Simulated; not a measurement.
The gradient vanishes at this geometry of Sn(Me)2Cl2.

```xyz
11

C      1.2315    -1.4587    -0.0149
Sn    -0.5053    -0.2442    -0.1862
C     -0.4629     1.8226     0.2964
Cl    -2.1733    -1.2174     1.1298
Cl    -1.2641    -0.4143    -2.3899
H      1.0234    -2.2645     0.6878
H      2.0719    -0.8640     0.3432
H      1.4633    -1.8729    -0.9952
H     -1.4590     2.2325     0.1361
H      0.2525     2.3330    -0.3481
H     -0.1780     1.9475     1.3409
```
Charge 0, spin multiplicity 1.

**Question.** Is this stationary point a minimum or a saddle point for PBE0/def2-TZVP with def2 ECPs, restricted? Give the evidence from the Hessian.

**Answer.** First-order saddle, 72i cm⁻¹. Modes (cm⁻¹): 72i, 74, 105, 118, 132, 138 (the lowest ones). The lowest imaginary mode moves mainly H6, H8, H7. Stepping along it and relaxing lowers the energy by 0.30 kcal/mol: the bonds are kept (that point against this one: another conformation, C–Sn–C–H torsions 60/61/180° against 0/60/61/120/121/180°), and the point group is then C2v (minimum).
